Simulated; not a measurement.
Species: Cr0.5+. Configuration: [Ar] 3d(up 2.5, down 2.5) 4s(up 0.25, down 0.25) (fractional occupations, a model configuration). All-electron calculation, non-relativistic Kohn-Sham, SCAN, spin-polarised, spherical densities, point nucleus; meta-GGA in the generalised Kohn-Sham scheme. Program: a radial shooting solver on a logarithmic mesh with Libxc functionals.

Unscreened Slater integrals over Kohn-Sham orbitals (eV). They are taken over the spin-up orbitals.

\begin{tabular}{lr}
integral & value \\ \hline
F0(3d,3d) & 17.922 \\
F2(3d,3d) & 7.8411 \\
F4(3d,3d) & 4.7997 \\
F0(3d,4s) & 9.2916 \\
G2(3d,4s) & 1.5211 \\
F0(3d,3p) & 20.982 \\
F2(3d,3p) & 9.4847 \\
G1(3d,3p) & 11.747 \\
G3(3d,3p) & 7.0083 \\
F0(3d,3s) & 21.494 \\
G2(3d,3s) & 8.7689 \\
F0(4s,4s) & 7.4721 \\
F0(4s,3p) & 9.6947 \\
G1(4s,3p) & 0.49995 \\
F0(4s,3s) & 9.7353 \\
G0(4s,3s) & 0.34829 \\
F0(3p,3p) & 25.384 \\
F2(3p,3p) & 12.707 \\
F0(3p,3s) & 26.127 \\
G1(3p,3s) & 17.345 \\
F0(3s,3s) & 26.944 \\
\end{tabular}

Derived for the open shells (J is the average intra-shell exchange parameter used in DFT+U). 3d: Racah B = F2/49 - 5 F4/441 = 0.1056 eV, C = 35 F4/441 = 0.3809 eV, C/B = 3.61, F4/F2 = 0.612, J = (F2 + F4)/14 = 0.9029 eV.

Time and hardware: the run behind this took 0.22 s of wall time on one thread (processor not recorded).
